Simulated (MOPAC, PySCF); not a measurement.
C9H8BN, SMILES `Bc1cccc2ncccc12`, neutral singlet in the gas phase. 

Cartesian coordinates (Å):
```xyz
19

B     -1.3147     2.3921     0.0732
C     -1.0820     0.8725     0.0246
C     -2.2034     0.0377    -0.0113
C     -2.1012    -1.3694    -0.0614
C     -0.8584    -1.9660    -0.0760
C      0.3285    -1.1816    -0.0403
N      1.5206    -1.8391    -0.0558
C      2.6238    -1.1265    -0.0221
C      2.6399     0.2905     0.0291
C      1.4425     0.9714     0.0449
C      0.2215     0.2473     0.0103
H     -2.4487     2.8054     0.0851
H     -0.4162     3.1952     0.0989
H     -3.1952     0.4961    -0.0004
H     -3.0061    -1.9808    -0.0886
H     -0.7356    -3.0501    -0.1146
H      3.5715    -1.6791    -0.0353
H      3.5929     0.8234     0.0555
H      1.4202     2.0607     0.0842
```
Charge 0, spin multiplicity 1.

All levels are single points at this geometry (B3LYP-D3(BJ)/def2-SVP); Pople sets use spherical d functions. Orbital energies aren't observables, and empty levels follow the basis.

```csv
level,HOMO (eV),LUMO (eV),gap (eV),dipole (D),"vertical IE, Delta-SCF (eV)"
M06-2X/def2-TZVP in PySCF,-8.13,-1.66,6.47,0.53,8.96
PBE-D3(BJ)/def2-TZVP in PySCF,-6.01,-3.26,2.75,0.15,–
B3LYP/6-311+G** in PySCF,-6.98,-2.62,4.35,0.40,–
B3LYP/6-31G* in PySCF,-6.66,-2.25,4.41,0.17,8.50
BP86/6-31G* in PySCF,-5.81,-3.04,2.78,0.12,–
M06-2X/6-31G* in PySCF,-7.91,-1.36,6.54,0.43,–
PBE/6-31G* in PySCF,-5.69,-2.95,2.74,0.12,–
SVWN5/6-31G* in PySCF,-5.79,-3.19,2.60,0.12,–
HF/3-21G in PySCF,-8.71,1.18,9.88,0.63,–
AM1 in MOPAC,-9.27,-0.83,8.44,0.97,–
PM3 in MOPAC,-9.48,-1.33,8.14,0.11,–
PM6 in MOPAC,-9.39,-1.30,8.09,1.31,–
PM7 in MOPAC,-9.43,-1.44,7.99,1.62,–
```
